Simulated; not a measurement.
Consider the redistribution: `C=N[SiH2]N[SiH3]` + `N[SiH](N)Cl` → `C=N[SiH2]Cl` + `N[SiH](N)N[SiH3]`.

Isolated molecules relaxed with PBE0-D4/def2-TZVP; ΔE leaves out vibrations. CCSD(T)/CBS adds triple-zeta CCSD(T) − MP2 to the extrapolated MP2 energy (def2 sets, frozen cores). DFT in def2-TZVPP. B3LYP here is the variant with VWN-RPA as its local correlation; programs differ in this. Each species was taken in one conformer, which may not be the lowest.

`C=N[SiH2]N[SiH3]`:

```xyz
13

C     1.586   -0.986    1.836
N     0.857   -1.402    0.899
Si    0.733   -0.603   -0.647
N    -0.887   -0.157   -1.001
Si   -1.688    1.315   -0.588
H     2.214   -0.081    1.775
H     1.629   -1.524    2.790
H     1.562    0.637   -0.658
H     1.204   -1.584   -1.655
H    -1.472   -0.897   -1.364
H    -2.761    1.112    0.424
H    -0.658    2.226   -0.030
H    -2.318    1.945   -1.781
```

`N[SiH](N)Cl`:

```xyz
9

N     0.397    0.254    1.371
Si    0.197   -0.451   -0.161
N    -0.979    0.443   -0.997
Cl    2.110   -0.451   -0.961
H     1.259    0.158    1.880
H    -0.394    0.423    1.971
H    -0.238   -1.865   -0.244
H    -1.449    0.044   -1.792
H    -0.904    1.445   -1.068
```

`C=N[SiH2]Cl`:

```xyz
8

C    -0.947    0.853   -0.850
N     0.257    0.573   -0.626
Si    0.886   -0.544    0.524
Cl   -0.583   -1.492    1.624
H    -1.793    0.398   -0.315
H    -1.205    1.590   -1.619
H     1.641   -1.582   -0.207
H     1.744    0.202    1.469
```

`N[SiH](N)N[SiH3]`:

```xyz
14

N     0.904    1.258   -1.773
Si    0.246    0.910   -0.229
N     1.203    0.389    1.096
N    -0.838   -0.399   -0.470
Si   -1.334   -1.533    0.734
H     1.322    2.156   -1.953
H     1.324    0.537   -2.337
H    -0.326    2.203    0.232
H     1.745   -0.460    1.070
H     1.594    1.057    1.739
H    -1.331   -0.429   -1.350
H    -1.846   -0.880    1.968
H    -0.236   -2.455    1.134
H    -2.427   -2.353    0.140
```

| level | ΔE (kcal/mol) | difference from CCSD(T)/CBS |
| --- | --- | --- |
| PBE-D4 | -1.3 | -0.4 |
| r2SCAN-D4 | -1.2 | -0.3 |
| PBE0-D4 | -1.1 | -0.2 |
| B3LYP-D4 | -1.1 | -0.2 |
| ωB97X-V | -0.9 | 0.0 |
| ωB97M-V | -1.1 | -0.2 |
| B2PLYP | -0.7 | 0.2 |
| PBE | -1.0 | -0.1 |
| PBE0 | -0.8 | 0.1 |
| HF/def2-TZVPP | 0.1 | 1.0 |
| CCSD/def2-TZVPP | -0.8 | 0.1 |
| HF/def2-QZVPP | 0.2 | 1.1 |
| MP2/def2-QZVPP | -0.8 | 0.1 |
| SCS-MP2/def2-QZVPP | -0.6 | 0.3 |
| MP2/CBS(def2) | -0.8 | 0.1 |
| CCSD/CBS(def2) | -0.7 | 0.2 |
| CCSD(T)/CBS | -0.9 | 0 |

Largest T1 diagnostic among the species: 0.012.

In def2-TZVPP, CCSD(T) changes the Hartree–Fock value by −1.1 kcal/mol (the triples alone add −0.2 kcal/mol) and MP2 changes it by −1.0 kcal/mol.

CCSD(T)/CBS has its own doubt, a few kJ/mol and more with outer-core shells, so smaller differences from it don't rank the levels.

Wall times of runs on species here (8 to 14 atoms): PBE-D4/def2-TZVPP single point (4 runs), 3 to 3.9 s each; r2SCAN-D4/def2-TZVPP single point (4 runs), 5.5 to 7.5 s each; wB97X-V/def2-TZVPP single point (4 runs), 9.5 to 12 s each; wB97M-V/def2-TZVPP single point (4 runs), 14 to 17 s each; PBE0-D4/def2-TZVP relaxation (4 runs), 35 to 82 s each; PBE0-D4/def2-TZVP vibrational analysis (3 runs), 2 to 3.5 min each. They ran on 2 to 4 threads of Arm Neoverse V1 or Intel Xeon Platinum 8175M (where recorded). Some hosts were shared, so the times are rough. The program was a development build.
